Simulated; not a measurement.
Reactions of C$_{2}$H$_{5}$BFN, SMILES `BC(=N)CF`.

Computed with an electronic-structure code on PBE0-D4/def2-TZVP structures; ΔE is electronic, products minus reactants. CCSD(T)/CBS adds triple-zeta CCSD(T) − MP2 to the extrapolated MP2 energy (def2 sets, frozen cores). This one scheme is used for every species. Functionals use def2-TZVPP. Triplets are unrestricted, without spin–orbit coupling. For Ga outer-core shells are correlated without core-valence functions, which leaves a few kJ/mol of doubt a bond. Scalar relativity is left out up to krypton. One conformer a species, not always the lowest. Close contacts that the SMILES don't draw, and that count in the energies: S···B 2.14 Å in `BC(=N)CS`.

| reaction | CCSD(T)/CBS(def2) (eV) |
| --- | --- |
| `BC(=N)CF` + CH₃SH → `BC(=N)CS` + `CF` | -0.16 |
| `BC(=N)CF` + `O[SiH](S)Cl` → `BO[SiH](S)Cl` + `N=CCF` | -1.44 |
| `BC(=N)CF` + H₂ → `BC(C)=N` + H–F | -1.24 |
| `BC(=N)CF` → `C=C(N)BF` | ? |
| `BC(=N)CF` + H₂ → `N=CCF` + BH₃ | -0.22 |
| `BC(=N)CF` → `C=NB(C)F` | -3.67 |
| `BC(=N)CF` + `[SiH3][GaH2]` → `[BH2][GaH][SiH3]` + `N=CCF` | ? |
| `BC(=N)CF` + H–F → `BC(=N)F` + `CF` | 0.14 |
| `BC(=N)CF` → `[CH2]` (triplet) + `BC(=N)F` | ? |
| `BC(=N)CF` + H₂S → `BC(=N)CS` + H–F | -0.62 |

(1) Fill in the missing values. (An estimate is asked.)

Largest T1 diagnostic: 0.015, for `BC(C)=N`.

## Answers

(1) The program gave: `BC(=N)CF` → `C=C(N)BF`: -2.73 eV; `BC(=N)CF` + `[SiH3][GaH2]` → `[BH2][GaH][SiH3]` + `N=CCF`: -0.03 eV; `BC(=N)CF` → `[CH2]` (triplet) + `BC(=N)F`: +4.06 eV.

Wall-clock times of runs on species here (2 to 11 atoms): PBE0-D4/def2-TZVPP single point (18 runs), 0.05 to 4.2 s each; PBE0-D4/def2-TZVP relaxation (18 runs), 0.15 to 83 s each; CCSD(T)/def2-TZVPP single point (18 runs), 0.1 s to 3 min each; PBE0-D4/def2-TZVP vibrational analysis (16 runs), 0.15 s to 3.1 min each. They ran on 2 to 4 threads of various AMD EPYC, Arm Neoverse and Intel Xeon processors (where recorded). Some hosts were shared with other jobs. The program was a development build.
